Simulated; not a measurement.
Program: an electronic-structure code.

The input (input.yaml):

```yaml
accuracy: low
crystal:
  lattice:
    - [6.69433, 0.0, 0.0]
    - [0.0, 6.69433, 0.0]
    - [0.0, 0.0, 6.69433]
  atoms:
    - { symbol: O, position: [0.99869175, 0.55014927, 0.30043626] }
    - { symbol: H, position: [0.96690575, 0.6660895, 0.21540149] }
    - { symbol: H, position: [0.93192274, 0.44683918, 0.22159507] }
    - { symbol: O, position: [0.39155973, 0.35903613, 0.42305439] }
    - { symbol: H, position: [0.49270452, 0.35261152, 0.31756753] }
    - { symbol: H, position: [0.29134924, 0.45750188, 0.38477995] }
    - { symbol: O, position: [0.03430589, 0.06781973, 0.35564861] }
    - { symbol: H, position: [0.16386185, 0.13811877, 0.33499397] }
    - { symbol: H, position: [0.06694272, -0.01124983, 0.47539939] }
    - { symbol: O, position: [0.5264931, 0.22136709, 0.7771336] }
    - { symbol: H, position: [0.42185586, 0.12388993, 0.80968953] }
    - { symbol: H, position: [0.48917871, 0.27358171, 0.6464933] }
    - { symbol: O, position: [0.30696796, 0.5173526, -0.05826891] }
    - { symbol: H, position: [0.36471567, 0.61846264, 0.02978994] }
    - { symbol: H, position: [0.42354652, 0.44365565, -0.11887948] }
    - { symbol: O, position: [1.06952008, 0.72194816, 0.67360775] }
    - { symbol: H, position: [1.02303895, 0.6388262, 0.5670404] }
    - { symbol: H, position: [1.14987511, 0.63783537, 0.76326834] }
    - { symbol: O, position: [0.71715696, 0.26305835, 0.16880175] }
    - { symbol: H, position: [0.68755601, 0.23510782, 0.03146225] }
    - { symbol: H, position: [0.80782797, 0.16277051, 0.22178383] }
    - { symbol: O, position: [0.20679689, 0.02554451, 0.92285402] }
    - { symbol: H, position: [0.11964462, 0.13072425, 0.97215036] }
    - { symbol: H, position: [0.12905437, -0.06642587, 0.84301186] }
    - { symbol: S, position: [0.69615802, 0.81076687, 0.97758029] }
    - { symbol: H, position: [0.56551251, 0.85633056, 1.12465977] }
    - { symbol: H, position: [0.61652932, 0.93166172, 0.84488513] }
basis:
  ecutwfc: 500.0
kpoints:
  mp_grid: { grid: [1, 1, 1] }
hamiltonian:
  xc: r2scan
  dispersion: d3bj
scf:
  occupations: { method: fermi_dirac, width: 0.05 }
  lower_state_search: "off"
  max_iter: 84
md:
  timestep: 0.75
  n_steps: 25
  ensemble: nve
  temperature: 300.0
  initial_velocities: maxwell_boltzmann
  seed: 619364
  friction: 0.01
  masses: [{ species: H, mass: 2.014 }]
```

Command:

```bash
$ dft run input.yaml --threads 1 --pin off --max-ram 3072MiB --backend cpu --events-out ev --progress --plain --runs-dir out
```

Does this input run?

The input was rejected before any iteration.

```
Error: invalid value for `md.friction`: only applies to ensemble: nvt_langevin or npt_langevin — drop it or switch ensemble
```

The r2SCAN-D3(BJ) dynamics run behind this (27 atoms in its input) lasted 0.02 s of wall time on one thread of Arm Neoverse V1. The host was shared, so the time is rough. The program was a development build.
